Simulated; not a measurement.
A geometry optimisation was started from the structure below. NH5, start shape: trigonal bipyramidal.

```xyz
6

N      0.0000     0.0000     0.0000
H      0.0000     0.0000     0.9940
H      0.0000     0.0000    -0.9940
H      0.9940     0.0000     0.0000
H     -0.4970     0.8608     0.0000
H     -0.4970    -0.8608     0.0000
```
Charge 0, spin multiplicity 1.

The numbers are results of frozen-core CCSD(T)/def2-TZVP, restricted, not measurements.

After 11 energy evaluations the energy has fallen by 127.9 kcal/mol and it ends as a complex of H3N + H + H (closest contact N1···H3 1.7 Å). Against the intended bonding: No longer counted as bonds: N1–H2 (0.99 → 1.73 Å), N1–H3 (0.99 → 1.73 Å). The end point (D3h): first-order saddle, 828i cm⁻¹. The lowest imaginary mode moves mainly H4, H5, H6, H2, H3. The symmetry of the start probably held the run here.
Followed downhill from there, the structure relaxes by a further 108.4 kcal/mol and now it ends as a complex of H3N + H2 (closest contact N1···H4 2.9 Å), SMILES N.[H][H]. No longer counted as bonds: N1–H4 (1.00 → 2.87 Å). Newly counted as bonds: N1–H2 (1.73 → 1.02 Å), H3–H4 (2.00 → 0.74 Å). The end point (C3v): minimum of the loosely bound pieces.

Final geometry:
```xyz
6

N     -0.4341    -0.0031     0.6356
H      0.1987     0.0047     1.4301
H      1.3316     0.0082    -2.5172
H      0.9678     0.0071    -1.8677
H     -1.0395     0.8061     0.7387
H     -1.0244    -0.8229     0.7426
```

At the first point: The log notes that the restricted HF determinant, a minimum among restricted ones, is lowered by spin polarisation, as is common in HF with low-lying triplets, stretched bonds or diradicals. At the first point: The multiplicity was held at 1; other spin states were not compared, and one may lie lower. At the first point: The T1 diagnostic is 0.032, a warning sign for a single-reference method. At the first point: A doubt stands on this point (other roots). At the end point: Distances between the pieces and their soft modes are only loosely converged. Bonds are judged by distance (1.2 times the sum of covalent radii, 1.32 for bridging hydrogen, 1.5 where pieces are held stiffly; atoms across a flat four-ring of two O, N, S or halogen bridges, and doubly bridged s-block atoms, are not joined).

The first relaxation and Hessian took roughly 120 core-seconds.
